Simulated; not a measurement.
All-electron atom: Cd IV in [Kr] 4d9 (the NIST ground configuration). All-electron calculation, scalar-relativistic Kohn-Sham, PBEsol, spin-polarised, spherical densities, point nucleus; open shells are filled with parallel spins first (spin-orbit coupling, left out, can overturn this in heavy ions). Program: a radial shooting solver on a logarithmic mesh with Libxc functionals.

Normalised radial functions P(r) = r R(r), r in bohr:

r,4s up,4d down
0.001046,0.0515,0.0000
0.001188,0.0577,0.0000
0.001362,0.0649,0.0000
0.001547,0.0725,0.0000
0.001773,0.0814,0.0000
0.002015,0.0906,0.0000
0.002309,0.1014,0.0000
0.002624,0.1124,0.0000
0.002982,0.1244,0.0000
0.003417,0.1381,0.0001
0.003883,0.1519,0.0001
0.004449,0.1674,0.0001
0.005056,0.1826,0.0002
0.005793,0.1993,0.0002
0.006584,0.2150,0.0003
0.007483,0.2305,0.0005
0.008573,0.2460,0.0007
0.009744,0.2589,0.0010
0.01116,0.2700,0.0014
0.01269,0.2769,0.0020
0.01454,0.2789,0.0030
0.01652,0.2745,0.0042
0.01878,0.2625,0.0059
0.02151,0.2396,0.0084
0.02445,0.2071,0.0117
0.02801,0.1595,0.0166
0.03184,0.1019,0.0229
0.03648,0.0274,0.0319
0.04146,-0.0538,0.0433
0.04712,-0.1425,0.0582
0.05398,-0.2395,0.0788
0.06135,-0.3259,0.1034
0.07029,-0.4022,0.1362
0.07989,-0.4481,0.1737
0.09153,-0.4572,0.2207
0.104,-0.4183,0.2710
0.1182,-0.3275,0.3254
0.1355,-0.1746,0.3845
0.154,0.0130,0.4364
0.1764,0.2374,0.4808
0.2005,0.4424,0.5047
0.2297,0.6145,0.5020
0.261,0.6966,0.4650
0.2967,0.6727,0.3888
0.3399,0.5168,0.2624
0.3863,0.2553,0.1032
0.4426,-0.1097,-0.0996
0.503,-0.4836,-0.3080
0.5763,-0.8474,-0.5280
0.655,-1.1027,-0.7135
0.7444,-1.2363,-0.8592
0.8529,-1.2340,-0.9552
0.9694,-1.1150,-0.9843
1.111,-0.9079,-0.9532
1.262,-0.6843,-0.8757
1.446,-0.4603,-0.7573
1.644,-0.2884,-0.6270
1.868,-0.1637,-0.4925
2.14,-0.0797,-0.3579
2.432,-0.0358,-0.2485
2.787,-0.0132,-0.1562
3.167,-0.0044,-0.0930
3.629,-0.0011,-0.0483
4.124,-0.0003,-0.0233

4s up: eigenvalue -141.70 eV, 3 radial nodes at r = 0.0382, 0.153, 0.426 bohr, <r> = 0.876 bohr, 90 % of the charge inside 1.27 bohr. 4d down: eigenvalue -45.399 eV, 1 radial node at r = 0.415 bohr, <r> = 1.20 bohr, 90 % of the charge inside 1.86 bohr.

Timing: the run behind this took 0.2 s on one thread of Intel Xeon Platinum 8375C. The host was shared with other jobs, which can slow a run.
